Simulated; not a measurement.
Total energies of WS2(OMe)2 (C₂H₆O₂S₂W) from the program at BHLYP-D4/def2-TZVPD, gas phase (1 Eh = 27.2114 eV = 2625.5 kJ/mol). The reference geometry is relaxed at PBE-D4/def2-SVP.

```xyz
13

W    -0.473    0.288   -0.077
S    -2.474   -0.333    0.447
S    -0.616    2.250   -0.970
O     0.246   -0.915   -1.316
C    -0.004   -1.505   -2.574
H    -0.976   -2.044   -2.563
H     0.810   -2.227   -2.795
H    -0.026   -0.729   -3.368
O     0.582    0.384    1.465
C     0.704    1.073    2.691
H     0.782    2.167    2.516
H     1.621    0.720    3.206
H    -0.177    0.870    3.338
```

| state | geometry | energy (Eh) |
| --- | --- | --- |
| charge 0 singlet | reference | -1093.78328 |
| charge -1 doublet | reference | -1093.82821 |
| free W atom (quintet) | – | -66.80556 |
| free S atom (triplet) | – | -398.12142 |
| free O atom (triplet) | – | -75.07757 |
| free C atom (triplet) | – | -37.84778 |
| free H atom (doublet) | – | -0.49854 |

In the def2 sets W takes a core potential; there is no spin–orbit coupling.

Q: Work out the vertical electron affinity, to the doublet.

A: E(charge 0 singlet) − E(charge -1 doublet) = -1093.78328 − (-1093.82821) = 0.04493 Eh = 1.22 eV.

Q: What is the binding energy per atom against free atoms?

A: Atoms: 1 × (-66.80556) + 2 × (-398.12142) + 2 × (-75.07757) + 2 × (-37.84778) + 6 × (-0.49854) = -1091.89034 Eh. Binding: -1091.89034 − (-1093.78328) = 1.89294 Eh = 51.51 eV, or 3.96 eV for each of 13 atoms (no zero-point energy, no counterpoise term).

Run times: of two timed runs behind this (BHLYP-D4/def2-TZVPD single point; inputs of 13 atoms), the shorter needed 18 s of wall time and the longer 79 s, on 4 threads of Intel Xeon Platinum 8259CL. Launch command: `dft run in.yaml --threads 4 --pin off --events-out ev --progress --plain --max-ram 8704MiB`. The hosts were shared, and the program was a development build.
